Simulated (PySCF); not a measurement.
Al2(mu-NH2)2(Br)4 (Al2Br4H4N2), SMILES [NH2][Al]([Br])[Br].[Al]([NH2])([Br])[Br] (of the two monomers; the molecule is their bridged dimer), neutral, multiplicity 1. Atoms are numbered in the order given.

```xyz
12

Al     0.0000     0.0000     1.4036
Al     0.0000     0.0000    -1.4036
N      1.3520     0.0000     0.0000
H      1.9624     0.8218     0.0000
H      1.9624    -0.8218     0.0000
Br     0.0000    -1.9868     2.5044
Br     0.0000     1.9868     2.5044
N     -1.3520     0.0000     0.0000
H     -1.9624     0.8218     0.0000
H     -1.9624    -0.8218     0.0000
Br     0.0000    -1.9868    -2.5044
Br     0.0000     1.9868    -2.5044
```
Charge 0, spin multiplicity 1.

Coordinates come from a B3LYP-D3(BJ)/def2-SVP optimisation. The isomer is the one that the SMILES or the coordinates give; other isomers of the formula were not compared. Other conformers were not sampled.

Level of theory: TDA-LC-ωPBE/def2-SVP (PySCF).

Vertical excitations.  State labels are in the subgroup D2h.

Computed UV-visible absorptions:
```json
[
 {"state": "S1", "symmetry": "B3g", "energy (eV)": "7.91", "λ (nm)": "157", "f": "0.000", "main pairs": "HOMO→LUMO 59 %, HOMO−1→LUMO+4 26 %"},
 {"state": "S2", "symmetry": "B2u", "energy (eV)": "8.00", "λ (nm)": "155", "f": "0.128", "main pairs": "HOMO−1→LUMO 55 %, HOMO→LUMO+4 29 %"},
 {"state": "S3", "symmetry": "B1g", "energy (eV)": "8.02", "λ (nm)": "155", "f": "0.000", "main pairs": "HOMO−3→LUMO 56 %, HOMO−4→LUMO+4 31 %"},
 {"state": "S4", "symmetry": "Au", "energy (eV)": "8.02", "λ (nm)": "155", "f": "0.000", "main pairs": "HOMO−4→LUMO 54 %, HOMO−3→LUMO+4 31 %"},
 {"state": "S5", "symmetry": "B2g", "energy (eV)": "8.06", "λ (nm)": "154", "f": "0.000", "main pairs": "HOMO−2→LUMO 64 %, HOMO−6→LUMO+4 21 %"},
 {"state": "S6", "symmetry": "B1u", "energy (eV)": "8.26", "λ (nm)": "150", "f": "0.265", "main pairs": "HOMO−5→LUMO 58 %, HOMO−7→LUMO+4 25 %"},
 {"state": "T1", "symmetry": "B3g", "energy (eV)": "7.38", "λ (nm)": "168", "f": "0", "main pairs": "HOMO→LUMO 49 %, HOMO−1→LUMO+4 32 %, HOMO→LUMO+3 10 %"},
 {"state": "T2", "symmetry": "B2u", "energy (eV)": "7.40", "λ (nm)": "167", "f": "0", "main pairs": "HOMO−1→LUMO 47 %, HOMO→LUMO+4 34 %, HOMO−1→LUMO+3 10 %"}
]
```
Triplets are in the Tamm–Dancoff approximation.
